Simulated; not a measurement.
Q: Calculated with a radial shooting solver on a logarithmic mesh with Libxc functionals: scalar-relativistic Kohn-Sham, LDA (Slater exchange, Perdew-Wang correlation), spin-polarised, spherical densities, finite nucleus; open shells are filled with parallel spins first (spin-orbit coupling, left out, can overturn this in heavy ions); Fermi nuclear charge, rms radius of each element as measured or else 0.836 A^(1/3) + 0.57 fm. Response by self-consistent Sternheimer equations with the Hartree and adiabatic LDA kernel, the relativistic mass of each level held fixed and spin-orbit coupling left out. For heavy and open-shell atoms this level of theory can miss by tens of per cent. Estimate the static dipole polarisabilities of Lr+ ([Rn] 5f14 7s2) and Fm ([Rn] 5f12 7s2) and the C6 coefficients of the three pairs.

A: alpha = 45.87 and 109.3 bohr^3; C6 = 466.9 (Lr+-Lr+), 812.9 (Lr+-Fm), 1503 (Fm-Fm) hartree bohr^6.

Of two timed runs behind this, the shorter took 2.6 s of wall time and the longer 2.7 s, on one thread (processor not recorded).
